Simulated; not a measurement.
The program was given this input:
Input:
```yaml
crystal:
  periodic: [false, false, false]
  atoms:
    - {symbol: S, position_ang: [0.00000000, 0.00000000, 0.00000000]}
basis:
  gaussian:
    orbitals: cc-pVTZ
hamiltonian:
  xc: blyp
magnetization: {spin_polarized: true, initial_magnetization: 2}
```

Question: What is the computed <S^2> (BLYP/cc-pVTZ)?

Answer: 2.003

Question: Predict the number of basis functions from BLYP/cc-pVTZ.

Answer: 34

Question: What is the computed total energy (BLYP/cc-pVTZ)?

Answer: -398.1218 Eh
